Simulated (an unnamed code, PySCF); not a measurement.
Energy difference R1 → P1, each structure at its B3LYP-D3(BJ)/def2-TZVP stationary point, reached from a drawn start; harmonic modes at that level show minima.
R1, CF6Si (SMILES FC(F)(F)[Si](F)(F)F) (charge 0, multiplicity 1):
```xyz
8

F      1.580    -0.227    -1.074
C      0.958    -0.066     0.112
F      1.462     1.045     0.689
F      1.290    -1.116     0.891
Si    -0.939     0.064    -0.110
F     -1.268     1.299    -1.022
F     -1.471    -1.250    -0.783
F     -1.611     0.250     1.297
```
P1, CF6Si (SMILES F[C]F.F[Si](F)(F)F) (charge 0, multiplicity 1, Z-matrix in Å and degrees):
```
Si
F 1 1.5679
F 1 1.5681 2 111.04
F 1 1.5684 2 111.00 3 123.95
F 1 1.5721 2 107.90 4 118.00
C 4 3.1556 1 79.76 2 -61.99
F 6 1.2993 4 129.42 1 99.06
F 6 1.2995 7 105.26 2 173.81
```

P less R. No zero-point or thermal terms. One arrangement of each flexible species, with no search for the lowest. No counterpoise correction.

The values were computed with the unnamed code; PySCF for the D3/D4 terms. Each number belongs to the level named beside it.

Task: One of these levels gives 17.24 kcal/mol for the reaction energy. Which one is it?
(A) r2SCAN-D4/def2-TZVPPD
(B) revPBE/def2-TZVPPD
(C) BLYP-D4/def2-TZVPPD
(D) PBE-D4/def2-TZVPPD

Result: D, PBE-D4/def2-TZVPPD. The others give 11.21 (BLYP-D4/def2-TZVPPD), 13.04 (revPBE/def2-TZVPPD), 15.35 (r2SCAN-D4/def2-TZVPPD)
